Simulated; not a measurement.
Consider the substitution at a C–C bond: `COC(O)C=N` + `BS` → `BSC(O)OC` + `C=N`.

Isolated molecules relaxed with PBE0-D4/def2-TZVP; ΔE leaves out vibrations. CCSD(T)/CBS adds triple-zeta CCSD(T) − MP2 to the extrapolated MP2 energy (def2 sets, frozen cores). This one scheme is used for every species. Functionals use def2-TZVPP. One conformer a species, not always the lowest.

`COC(O)C=N`:

```xyz
13

C     0.467    1.957    0.582
O    -0.375    0.834    0.461
C     0.156   -0.160   -0.368
O     1.319   -0.723    0.116
C    -0.942   -1.188   -0.495
N    -0.697   -2.372   -0.147
H     1.421    1.689    1.044
H    -0.052    2.679    1.212
H     0.661    2.410   -0.400
H     0.378    0.281   -1.356
H     1.073   -1.602    0.448
H    -1.906   -0.821   -0.858
H    -1.503   -2.984   -0.238
```

`BS`:

```xyz
5

B     0.268    0.079   -0.508
S    -0.513   -0.896    0.739
H     0.656   -0.516   -1.465
H     0.393    1.257   -0.388
H    -0.804    0.076    1.621
```

`BSC(O)OC`:

```xyz
13

B     1.803   -0.795   -1.303
S     0.870   -1.331    0.079
C    -0.779   -0.465   -0.145
O    -1.777   -1.369   -0.379
O    -1.089    0.266    0.982
C    -0.304    1.423    1.169
H     1.337   -0.020   -2.084
H     2.907   -1.229   -1.414
H    -0.668    0.161   -1.037
H    -1.970   -1.829    0.447
H    -0.715    1.943    2.033
H    -0.358    2.078    0.292
H     0.743    1.168    1.361
```

`C=N`:

Z-matrix (Å, degrees):
```
C
N 1 1.261
H 1 1.096 2 124.9
H 1 1.092 2 118.8 3 -180.0
H 2 1.021 1 111.0 3 -0.0
```

```json
{"species": "`COC(O)C=N`", "r2SCAN-D4 energy (Eh)": "-323.65770"}
{"species": "`BS`", "r2SCAN-D4 energy (Eh)": "-424.82660"}
{"species": "`BSC(O)OC`", "r2SCAN-D4 energy (Eh)": "-653.86219"}
{"species": "`C=N`", "r2SCAN-D4 energy (Eh)": "-94.60865"}
```

(1) Work out ΔE.

Largest T1 diagnostic among the species: 0.015.

Results:

(1) ΔE = (-653.86219) + (-94.60865) − (-323.65770) − (-424.82660) = 0.01346 Eh = +35.3 kJ/mol. CCSD(T)/CBS gives +39.0 kJ/mol.

In def2-TZVPP, CCSD(T) changes the Hartree–Fock value by −9.9 kJ/mol (the triples alone add −3.6 kJ/mol) and MP2 changes it by −11.3 kJ/mol. The D4 term adds −4.4 kJ/mol with B3LYP and −2.5 kJ/mol with PBE0; it sums over pairs of atoms, weighted by their polarisabilities, and B3LYP, whose exchange is more repulsive, gets the larger term.

B3LYP here is the variant with VWN-RPA as its local correlation; programs differ in this.

Wall-clock times of runs on species here (5 to 13 atoms): PBE0-D4/def2-TZVPP single point (4 runs), 0.55 to 4 s each on 2 to 4 threads, plus one NVIDIA H100 GPU for one of the runs; r2SCAN-D4/def2-TZVPP single point (4 runs), 1.2 to 4.5 s each on 2 to 4 threads, plus one NVIDIA H100 GPU for one of the runs; CCSD(T)/def2-TZVPP single point (4 runs), 1.5 s to 3.2 min each on 2 to 4 threads, plus one NVIDIA H100 GPU for one of the runs; PBE0-D4/def2-TZVP vibrational analysis (2 runs), 8 to 11 s each on 2 threads; PBE0-D4/def2-TZVP relaxation (4 runs), 4.1 to 30 s each on 2 to 4 threads, plus one NVIDIA H100 GPU for one of the runs. They ran on AMD EPYC 7R13 or Intel Xeon Platinum 8375C (where recorded). Some hosts and some GPUs were shared, and the program was a development build.
